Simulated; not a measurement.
`C#[C][GeH2][CH3]` + `FCCCCl` → `C#[C][GeH2][CH2]Cl` + `CCCF`  (formal exchange of groups at a Ge–C bond)

Program: an electronic-structure code. Geometries: PBE0-D4/def2-TZVP. ΔE: electronic, gas phase. CBS: MP2 limit from def2 TZ/QZ plus the TZ coupled-cluster correction, frozen cores. DFT in def2-TZVPP. B3LYP here is the variant with VWN-RPA as its local correlation; programs differ in this. For Ge outer-core shells are correlated without core-valence functions, which leaves a few kJ/mol of doubt a bond. Scalar relativity is left out up to krypton. Each species was taken in one conformer, which may not be the lowest.

```csv
level,ΔE (kJ/mol),difference from CCSD(T)/CBS
B3LYP-D4,21.0,-1.1
ωB97X-V,22.7,0.6
r2SCAN,23.4,1.3
MP2/def2-TZVPP,23.1,1.0
CCSD(T)/def2-TZVPP,22.6,0.5
HF/def2-QZVPP,22.7,0.6
MP2/def2-QZVPP,22.7,0.6
HF/CBS(def2),22.6,0.5
MP2/CBS(def2),22.5,0.4
CCSD/CBS(def2),21.9,-0.2
CCSD(T)/CBS,22.1,0
```

Largest T1 diagnostic among the species: 0.012.

CCSD(T)/CBS has its own doubt, a few kJ/mol and more with outer-core shells, so smaller differences from it don't rank the levels.

Wall times of runs on species here (10 to 11 atoms): PBE0-D4/def2-TZVPP single point (4 runs), 1.7 to 3.3 s each; CCSD(T)/def2-TZVPP single point (4 runs), 36 s to 3.4 min each. They ran on 4 threads of various Arm Neoverse and Intel Xeon processors. The hosts were shared, so the times are rough. The program was a development build.
